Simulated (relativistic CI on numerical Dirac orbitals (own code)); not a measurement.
## Md²⁺ (5f13) in a crystal field

Calculated by Dirac-Coulomb-Breit CI, orbitals from a KLI potential per configuration, QED by a radiative potential, one configuration in a parametric crystal field, unscaled Slater integrals (own radial code).

Field parameters in Wybourne normalisation. The field is a parameter set, without covalency.

S is read from ⟨S²⟩ = S(S + 1).

Levels (cm⁻¹, degeneracy): 0 (2), 12 (2), 573 (2), 989 (2), 16015 (2), 16423 (2), 16961 (2).

(1) Which field gives this pattern?
A. D3h, B20 = 260, B40 = -1260, B60 = -330, B66 = 1170 cm⁻¹
B. D3h, B20 = -220, B40 = -1200, B60 = -180, B66 = 410 cm⁻¹
C. D3h, B20 = 1790, B40 = 400, B60 = -1320, B66 = 1060 cm⁻¹

Results:

(1) C. D3h, B20 = 1790, B40 = 400, B60 = -1320, B66 = 1060 cm⁻¹, ground level with S = 0.50.
